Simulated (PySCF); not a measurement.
The PySCF input:
```python
from pyscf import gto, scf, dft

mol = gto.M(
    atom='''
Se    0.001260    0.001146    0.645959
Cl    1.045662    1.264667   -0.650246
Cl   -1.048182   -1.266959   -0.641672
''',
    basis='cc-pvtz',
    charge=2,
    spin=2,
    verbose=4,
)

mf = dft.UKS(mol)
mf.xc = 'r2scan'
mf = mf.density_fit(auxbasis='def2-universal-jkfit')
mf.kernel()
```

### Question
What is the computed Mulliken (on the basis functions themselves) charges in atom order (PySCF with DF-R2SCAN/cc-pVTZ)?

### Answer
Se1 0.92, Cl2 0.54, Cl3 0.54

### Question
What number of basis functions does DF-R2SCAN/cc-pVTZ give?

### Answer
111

### Question
What <S^2> does DF-R2SCAN/cc-pVTZ give?

### Answer
2.014

These values belong to the state on which the SCF converged, which isn't shown to be the lowest.

### Question
Roughly what does it cost on one core?

### Answer
about 23 core-seconds (a rough figure).
